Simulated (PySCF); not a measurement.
# Dipole moment and polarisability of `CC(C)c1ccsn1`

Compound: C6H9NS.
Geometry (GFN2-xTB, Å), atoms numbered from 1 in this order:
```xyz
17
C6H9NS angstrom
C     -1.5534   -0.9005    0.7342
C     -0.7819   -0.2179   -0.3970
C     -1.2032    1.2462   -0.5376
C      0.6934   -0.3137   -0.1524
C      1.3823    0.2318    0.9605
C      2.7134   -0.0384    0.8688
S      3.0183   -0.9328   -0.5622
N      1.4511   -0.9448   -1.0130
H     -2.6200   -0.8806    0.5223
H     -1.3805   -0.3899    1.6792
H     -1.2400   -1.9368    0.8376
H     -0.9866   -0.7410   -1.3364
H     -0.6428    1.7288   -1.3351
H     -1.0233    1.7873    0.3889
H     -2.2634    1.3081   -0.7724
H      0.9221    0.7792    1.7617
H      3.5075    0.2271    1.5364
```

Level: PBE0/def2-SVPD (PySCF), static field, nuclei fixed, core orbitals frozen in the response. The polarisability tensor in these axes (au):

```
x   117.53  -8.52  -2.25
y    -8.52  78.68   6.82
z    -2.25   6.82  84.22
```

**Question.** Diagonalise the tensor; give its mean and Δα, where Δα² is half the sum of the squared differences of the eigenvalues.

**Answer.** Principal values 73.27, 87.47 and 119.70 au; mean 93.48 au = 13.85 Å³ = 15.41 × 10⁻⁴⁰ C²·m²/J; Δα = 41.20 au (44 % of the mean).

**Question.** What is the dipole moment, and where does it point?

**Answer.** (-0.38, 1.17, 1.87) D, 2.24 D in size, pointing from the negative to the positive side. Measured along this direction, the outermost atoms are N8 and S7 at the negative end and H16 at the positive end.

**Question.** Give the principal axes and the span of the nuclei along them.

**Answer.** Largest value along (0.97, -0.22, -0.10), where the nuclei span 5.60 Å; middle along (0.20, 0.47, 0.86), 3.82 Å; least along (0.14, 0.85, -0.50), 4.30 Å. The strongest response lies along the longest span, while the other two are in reverse order.

**Question.** How large is μ²/3kT at 500 K beside α?

**Answer.** In Gaussian units μ²/3kT = 24.15 Å³ against 13.85 Å³, a ratio of 1.74; the Debye molar polarisation (4π/3)N_A(α + μ²/3kT) is 95.9 cm³/mol, leaving out the vibrational part.

**Question.** What are the principal values of the traceless quadrupole moment, Θ = ½Σq(3rr − r²1), about the centre of nuclear charge?

**Answer.** -4.46, -3.43, 7.89 D·Å. The values depend on the origin, since the dipole doesn't vanish. The electronic extent ⟨r²⟩ about the same centre is 1226 bohr², a root-mean-square distance of 2.25 Å for the 68 electrons.

Geometry: GFN2-xTB, one conformer, isolated molecule.

Run time: the TDDFT PBE0/def2-SVPD run behind this (17 atoms in its input) took 71 s of wall time on one thread (processor not recorded).
